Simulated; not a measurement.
All-electron atom: Mt in [Rn] 5f14 6d9 (a chosen configuration; the ground configuration is not known). Method: Dirac Kohn-Sham, PBE, spin-unpolarised, spherical densities, point nucleus; open shells fill j = l - 1/2 first; computed with a radial shooting solver on a logarithmic mesh with Libxc functionals.

Normalised radial functions P(r) = r R(r) (large component), r in bohr:

r           6s1/2    6p1/2
0.002518   0.1820   0.0754
0.00344    0.1844   0.0967
0.0047     0.1705   0.1238
0.00637    0.1336   0.1562
0.008702   0.0649   0.1936
0.01179   -0.0326   0.2274
0.01611   -0.1497   0.2449
0.02201   -0.2442   0.2200
0.02983   -0.2516   0.1271
0.04075   -0.1123  -0.0481
0.05523    0.1461  -0.2452
0.07546    0.3564  -0.3298
0.1031     0.2366  -0.1354
0.1397    -0.2149   0.2610
0.1909    -0.4988   0.4487
0.2587    -0.0708   0.0461
0.3534     0.6295  -0.5703
0.4828     0.4430  -0.4557
0.6543    -0.5779   0.4281
0.8939    -1.2211   1.1179
1.211     -0.9541   1.0118
1.655     -0.3949   0.5098
2.261     -0.0880   0.1494
3.064     -0.0102   0.0253
4.186     -0.0005   0.0019
5.673     0.0000   0.0001
7.751     0.0000   0.0000

6s1/2: eigenvalue -109.30 eV, 5 radial nodes at r = 0.0107, 0.0470, 0.122, 0.266, 0.557 bohr, <r> = 1.00 bohr, 90 % of the charge inside 1.41 bohr. 6p1/2: eigenvalue -74.537 eV, 4 radial nodes at r = 0.0378, 0.115, 0.264, 0.573 bohr, <r> = 1.08 bohr, 90 % of the charge inside 1.55 bohr.

Time and hardware: the run behind this took 0.18 s of wall time on one thread (processor not recorded).
